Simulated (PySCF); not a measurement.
C3H6BBr.
Cartesian coordinates in Å at the PBE0-D3(BJ)/def2-SVP level; atoms count from 1:
```xyz
11
C3H6BBr angstrom
C      1.208    0.279    0.039
C      0.087   -0.392    0.306
C     -1.093   -0.489   -0.604
B     -2.486   -0.001   -0.097
Br    -2.844    0.368    1.740
H      1.349    0.813   -0.907
H      2.028    0.323    0.760
H     -0.006   -0.905    1.270
H     -0.895   -0.023   -1.586
H     -1.302   -1.554   -0.854
H     -3.423    0.120   -0.847
```

The calculation used PBE0-D3(BJ)/def2-SVP geometry optimisation, gas phase (PySCF).

Masses are those of the commonest isotopes; rigid-rotor values at the optimised geometry. The values belong to one conformer with, in the numbering `[CH2:1]=[CH:2][CH2:3][BH:4][Br:5]`, C1–C2–C3–B4 -122°, C2–C3–B4–Br5 -13°.

Problem. Give the principal moments of inertia and the rotational constants in MHz.

Solution. Ia = 65.76, Ib = 359.81, Ic = 409.57 u·Å²; 505379 MHz·u·Å²/I gives A = 7685, B = 1405, C = 1234 MHz.

Problem. What kind of rotor is it?

Solution. A near-prolate asymmetric top. Ray's parameter κ = (2B − A − C)/(A − C) = -0.947; −1 is the prolate and +1 the oblate limit.

Problem. What does the inertial defect say?

Solution. Not planar: Δ = Ic − Ia − Ib = -16.00 u·Å². For a rigid frame Δ = −2 Σ m c², so Σ m c² = 8.00 u·Å² lies off the ab plane: 4.43 from hydrogen and 3.57 from heavier atoms. The atom farthest from that plane is 1.16 Å away.

Problem. Where do the levels up to J = 2 lie, in K?

Solution. Above 0(0,0), as E/k:
J = 1: 1(0,1) 0.127, 1(1,1) 0.428, 1(1,0) 0.436
J = 2: 2(0,2) 0.380, 2(1,2) 0.673, 2(1,1) 0.698, 2(2,1) 1.602, 2(2,0) 1.602

Problem. Which types of transition are allowed, and where do some lines up to J = 5 fall?

Solution. The dipole components are |μa| = 0.86 D, |μb| = 0.74 D, |μc| = 0.22 D. Intensities carry the squares of the components, which stand as 1.00 : 0.74 : 0.06 (a : b : c). Some lines, for components of 0.1 D or more:

| type | branch | J(Ka,Kc) | MHz | lower level (cm⁻¹) |
| --- | --- | --- | --- | --- |
| a | Q | 3(1,2) ← 3(1,3) | 1024 | 0.723 |
| a | Q | 5(1,4) ← 5(1,5) | 2558 | 1.489 |
| a | R | 2(1,2) ← 1(1,1) | 5106 | 0.298 |
| c | Q | 5(1,5) ← 5(0,5) | 5182 | 1.316 |
| a | R | 3(0,3) ← 2(0,2) | 7902 | 0.264 |
| a | R | 3(2,2) ← 2(2,1) | 7915 | 1.113 |
| a | R | 3(1,2) ← 2(1,1) | 8169 | 0.485 |
| a | R | 5(2,3) ← 4(2,2) | 13253 | 1.731 |
| b | R | 4(1,4) ← 3(0,3) | 16075 | 0.527 |
| c | Q | 5(2,4) ← 5(1,4) | 17832 | 1.574 |
| b | Q | 5(2,3) ← 5(1,4) | 17951 | 1.574 |
| b | Q | 4(2,2) ← 4(1,3) | 18302 | 1.121 |
| b | Q | 2(2,1) ← 2(1,2) | 19353 | 0.468 |
| b | Q | 3(2,2) ← 3(1,3) | 19611 | 0.723 |
| b | Q | 5(2,4) ← 5(1,5) | 20390 | 1.489 |
| c | R | 5(1,4) ← 4(0,4) | 20865 | 0.878 |
| c | Q | 4(3,2) ← 4(2,2) | 31789 | 1.731 |
| b | R | 3(3,0) ← 2(2,1) | 39746 | 1.113 |
| b | R | 4(3,1) ← 3(2,2) | 42392 | 1.377 |
| b | Q | 5(4,1) ← 5(3,2) | 44549 | 3.232 |
| c | R | 5(3,2) ← 4(2,2) | 44994 | 1.731 |
| b | R | 5(3,2) ← 4(2,3) | 45045 | 1.729 |
| c | R | 4(4,0) ← 3(3,0) | 55115 | 2.439 |
| c | Q | 5(5,1) ← 5(4,1) | 57285 | 4.718 |
| c | R | 5(4,1) ← 4(3,1) | 57754 | 2.791 |
| b | R | 5(5,0) ← 4(4,1) | 70485 | 4.278 |

Problem. Estimate the classical rotational partition function at 10 K, 100 K and 500 K.

Solution. Point group C1, symmetry number σ = 1; q = (√π/σ)·√((kT/h)³/(ABC)), k/h = 20836.6 MHz/K: 1460 at 10 K, 46200 at 100 K, 516000 at 500 K.

PBE0-D3(BJ)/def2-SVP frequencies: not computed here. Zero-point vibration and centrifugal distortion are left out. Quadrupole hyperfine structure (11B, 79Br) is left out.

Timing: the PBE0-D3(BJ)/def2-SVP geometry optimisation behind this (11 atoms in its input) took 37 s of wall time on one thread of Arm Neoverse V1, with a peak memory of 0.5 GiB. The host was shared with other jobs, which can slow a run.
